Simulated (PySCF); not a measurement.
Isomers of C7H14O2, one GFN2-xTB conformer each. Single-point energies are computed at PBE0/pcSseg-1 (PySCF, gas phase, no added dispersion term), electronic only.

```tsv
SMILES	GFN2-xTB relative energy (kJ/mol)
CCC(=O)[C@@H](C)COC	101.9
CCC(=O)O[C@@H](C)CC	1.4
CCC(CC)OC(C)=O	0.0
CC(=O)[C@H](C)OC(C)C	89.5
CCC(C)(C)C(=O)OC	11.8
```

Conformers: `[CH3:1][CH2:2][C:3](=[O:4])[C@@H:5]([CH3:6])[CH2:7][O:8][CH3:9]` with C1–C2–C3–O4 -1°, C2–C3–C5–C6 145°, C3–C5–C7–O8 67°, C5–C7–O8–C9 -179°; `[CH3:1][CH2:2][C:3](=[O:4])[O:5][C@@H:6]([CH3:7])[CH2:8][CH3:9]` with C1–C2–C3–O4 -1°, C2–C3–O5–C6 180°, C3–O5–C6–C7 84°, O5–C6–C8–C9 64°; `[CH3:1][CH2:2][CH:3]([CH2:4][CH3:5])[O:6][C:7]([CH3:8])=[O:9]` with C1–C2–C3–C4 177°, C2–C3–C4–C5 -177°, C2–C3–O6–C7 124°, C3–O6–C7–C8 180°; `[CH3:1][C:2](=[O:3])[C@H:4]([CH3:5])[O:6][CH:7]([CH3:8])[CH3:9]` with C1–C2–C4–C5 101°, C2–C4–O6–C7 -152°, C4–O6–C7–C8 -155°; `[CH3:1][CH2:2][C:3]([CH3:4])([CH3:5])[C:6](=[O:7])[O:8][CH3:9]` with C1–C2–C3–C4 61°, C2–C3–C6–O7 124°, C3–C6–O8–C9 -179°.

Question: What does PBE0/pcSseg-1 give for the same structures?

Answer: 
```json
{"SMILES": "CCC(=O)O[C@@H](C)CC", "PBE0/pcSseg-1 E (Eh)": "-425.10851", "PBE0/pcSseg-1 (kJ/mol)": "0.0", "GFN2-xTB (kJ/mol)": "1.4", "point group": "C1"}
{"SMILES": "CCC(CC)OC(C)=O", "PBE0/pcSseg-1 E (Eh)": "-425.10651", "PBE0/pcSseg-1 (kJ/mol)": "5.2", "GFN2-xTB (kJ/mol)": "0.0", "point group": "near Cs"}
{"SMILES": "CCC(C)(C)C(=O)OC", "PBE0/pcSseg-1 E (Eh)": "-425.09923", "PBE0/pcSseg-1 (kJ/mol)": "24.4", "GFN2-xTB (kJ/mol)": "11.8", "point group": "C1"}
{"SMILES": "CC(=O)[C@H](C)OC(C)C", "PBE0/pcSseg-1 E (Eh)": "-425.07269", "PBE0/pcSseg-1 (kJ/mol)": "94.0", "GFN2-xTB (kJ/mol)": "89.5", "point group": "C1"}
{"SMILES": "CCC(=O)[C@@H](C)COC", "PBE0/pcSseg-1 E (Eh)": "-425.06656", "PBE0/pcSseg-1 (kJ/mol)": "110.1", "GFN2-xTB (kJ/mol)": "101.9", "point group": "C1"}
```

GFN2-xTB puts CCC(CC)OC(C)=O lowest instead; measured from each level's own lowest isomer, the values differ by up to 12.6 kJ/mol (CCC(C)(C)C(=O)OC: 11.8 against 24.4). As drawn, the lowest has a C(=O)–O unit, which the highest lacks. Neighbours about 10 kJ/mol apart or less (CCC(=O)O[C@@H](C)CC and CCC(CC)OC(C)=O) can change places with a better method, another conformer or zero-point energy.

Question: Which frontier levels, dipoles and rotational constants go with these structures?

Answer: 
```csv
SMILES,"HOMO (eV, PBE0/pcSseg-1)",LUMO (eV),dipole (D),"A, B, C (MHz)"
CCC(=O)O[C@@H](C)CC,-7.88,0.51,1.86,"2785, 882.5, 759.7"
CCC(CC)OC(C)=O,-7.86,0.51,2.01,"1652, 1396, 910.0"
CCC(C)(C)C(=O)OC,-7.75,0.46,1.85,"2073, 1267, 1154"
CC(=O)[C@H](C)OC(C)C,-6.95,-0.31,2.99,"2623, 906.6, 871.8"
CCC(=O)[C@@H](C)COC,-7.01,-0.17,2.74,"1820, 1182, 824.2"
```

Timing: 5 timed runs behind this (PBE0/pcSseg-1 NMR shielding; inputs of 23 atoms) took 34 to 52 s of wall time each (median 44 s), on one thread of Arm Neoverse V1 (where recorded). Some hosts were shared with other jobs.
